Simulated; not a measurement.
Reactions of `C[CH]1[AlH][SiH]1C`.

Computed with an electronic-structure code on PBE0-D4/def2-TZVP structures; ΔE is electronic, products minus reactants. CCSD(T)/CBS adds triple-zeta CCSD(T) − MP2 to the extrapolated MP2 energy (def2 sets, frozen cores). This one scheme is used for every species. Functionals use def2-TZVPP. Triplets are unrestricted, without spin–orbit coupling. For Ge, Sc outer-core shells are correlated without core-valence functions, which leaves a few kJ/mol of doubt a bond. Scalar relativity is left out up to krypton. Each species was taken in one conformer, which may not be the lowest.

```json
{"reaction": "`C[C@H]1[AlH][Si@@H]1C` + `[OH][Sc]([OH])[OH]` → `C[O][Sc]([OH])[OH]` + `C[SiH]1[CH2][AlH]1`", "MP2/CBS(def2) (kJ/mol)": "46", "PBE-D4 (kJ/mol)": "37"}
{"reaction": "`C[C@H]1[AlH][Si@@H]1C` + H₂ → `C[SiH]1[CH2][AlH]1` + CH₄", "MP2/CBS(def2) (kJ/mol)": "-75", "PBE-D4 (kJ/mol)": "-75"}
{"reaction": "`C[C@H]1[AlH][Si@@H]1C` → `C=[CH][AlH][CH2][SiH3]`", "MP2/CBS(def2) (kJ/mol)": "-62", "PBE-D4 (kJ/mol)": "-36"}
{"reaction": "`C[C@H]1[AlH][Si@@H]1C` + `CO[SiH2]S[SiH2]O` → `CO[SiH2]S[SiH2]OC` + `C[SiH]1[CH2][AlH]1`", "MP2/CBS(def2) (kJ/mol)": "67", "PBE-D4 (kJ/mol)": "61"}
{"reaction": "`C[C@H]1[AlH][Si@@H]1C` → `C[CH]1[AlH][SiH2]1` + `[CH2]` (triplet)", "MP2/CBS(def2) (kJ/mol)": "491", "PBE-D4 (kJ/mol)": "482"}
{"reaction": "`C[C@H]1[AlH][Si@@H]1C` + `[CH3][Ge]([OH])([OH])[OH]` → `C[O][Ge]([CH3])([OH])[OH]` + `C[CH]1[AlH][SiH2]1`", "MP2/CBS(def2) (kJ/mol)": "106", "PBE-D4 (kJ/mol)": "96"}
{"reaction": "`C[C@H]1[AlH][Si@@H]1C` + SiH₄ → `C[C@@H]1[AlH][Si@H]1[SiH3]` + CH₄", "MP2/CBS(def2) (kJ/mol)": "-20", "PBE-D4 (kJ/mol)": "-35"}
{"reaction": "`C[C@H]1[AlH][Si@@H]1C` → `C[Si]1([AlH2])CC1`", "MP2/CBS(def2) (kJ/mol)": "-29", "PBE-D4 (kJ/mol)": "-29"}
{"reaction": "`C[C@H]1[AlH][Si@@H]1C` → `CC1[CH2][AlH][SiH2]1`", "MP2/CBS(def2) (kJ/mol)": "-33", "PBE-D4 (kJ/mol)": "-28"}
{"reaction": "`C[C@H]1[AlH][Si@@H]1C` + `[SiH3][N]1[CH2][AlH]1` → `C[C@@H]1[AlH][Si@H]1[SiH3]` + `C[N]1[CH2][AlH]1`", "MP2/CBS(def2) (kJ/mol)": "124", "PBE-D4 (kJ/mol)": "88"}
```

Question: Give the CCSD(T)/CBS values in the same order. (Estimate.)

Answer: Computed: 39, -80, -68, 59, 475, 98, -24, -29, -35, 114 kJ/mol.

Largest T1 diagnostic: 0.016, for `[OH][Sc]([OH])[OH]`.

Wall-clock times of runs on species here (2 to 17 atoms): PBE-D4/def2-TZVPP single point (19 runs), 0.1 to 5.5 s each on 2 to 4 threads, plus one NVIDIA H100 GPU for 3 of the runs; PBE0-D4/def2-TZVPP single point (19 runs), 0.05 to 4.9 s each on 2 to 4 threads, plus one NVIDIA H100 GPU for 3 of the runs; CCSD(T)/def2-TZVPP single point (19 runs), 0.1 s to 16 min each on 2 to 4 threads, plus one NVIDIA H100 GPU for 3 of the runs; PBE0-D4/def2-TZVP vibrational analysis (12 runs), 0.15 s to 3.7 min each on 2 to 4 threads. They ran on various AMD EPYC, Arm Neoverse and Intel Xeon processors (where recorded). Some hosts and some GPUs were shared, so the times are rough. The program was a development build.
